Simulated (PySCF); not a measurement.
C₃H₈ClFSi. Atoms are numbered in the order given.

```xyz
14

C     -3.4111    -0.4963     0.4124
C     -1.9647    -0.9284     0.2279
C     -1.0209     0.2412    -0.0588
Si     0.7493    -0.2683    -0.2833
F      1.2572    -1.0181     1.0637
Cl     1.9335     1.3951    -0.5523
H     -3.7944     0.0079    -0.4891
H     -3.5102     0.2091     1.2526
H     -4.0655    -1.3568     0.6188
H     -1.9034    -1.6630    -0.5945
H     -1.6181    -1.4609     1.1297
H     -1.0525     0.9816     0.7603
H     -1.3329     0.7850    -0.9688
H      0.9829    -1.1996    -1.4150
```
Charge 0, spin multiplicity 1.

Coordinates come from a PBE0-D3(BJ)/def2-SVP optimisation. The structure was generated by enumeration; whether it is a known compound was not checked. The values are those of a single conformer.

Method: M06-2X/def2-TZVP (PySCF).

Atomic charges (e):

| atom | Mulliken | meta-Löwdin | IAO |
|---|---|---|---|
| C1 | -0.42 | [?] | -0.41 |
| C2 | -0.26 | -0.17 | -0.24 |
| C3 | -0.45 | -0.47 | -0.59 |
| Si4 | 0.67 | [?] | 1.29 |
| F5 | -0.34 | [?] | -0.55 |
| Cl6 | -0.23 | [?] | -0.33 |
| H7 | 0.14 | [?] | 0.13 |
| H8 | 0.14 | [?] | 0.14 |
| H9 | 0.15 | [?] | 0.14 |
| H10 | 0.14 | 0.10 | 0.13 |
| H11 | 0.15 | 0.11 | 0.14 |
| H12 | 0.17 | 0.12 | 0.15 |
| H13 | 0.16 | 0.12 | 0.15 |
| H14 | -0.02 | -0.12 | -0.15 |

Q: Some entries are withheld; supply them. (An estimate is asked for; the answer gives what the named calculation found.)

A: 
- C1, meta-Löwdin: -0.32
- Si4, meta-Löwdin: 1.14
- F5, meta-Löwdin: -0.52
- Cl6, meta-Löwdin: -0.31
- H7, meta-Löwdin: 0.11
- H8, meta-Löwdin: 0.11
- H9, meta-Löwdin: 0.11

Q: Give the Mayer and Wiberg (Löwdin basis) orders of the bonds. (Estimate from the structure and the level; the computed values follow.)

A: 
```
bond     Mayer  Wiberg
-------  -----  ------
C1–C2     0.95    1.30
C2–C3     0.92    1.24
C3–Si4    1.02    1.15
Si4–F5    1.05    1.68
Si4–Cl6   1.18    1.82
C1–H7     0.97    0.90
C1–H8     0.97    0.90
C1–H9     0.98    0.91
C2–H10    0.97    0.84
C2–H11    0.97    0.84
C3–H12    0.93    0.83
C3–H13    0.93    0.83
Si4–H14   0.96    0.92
```
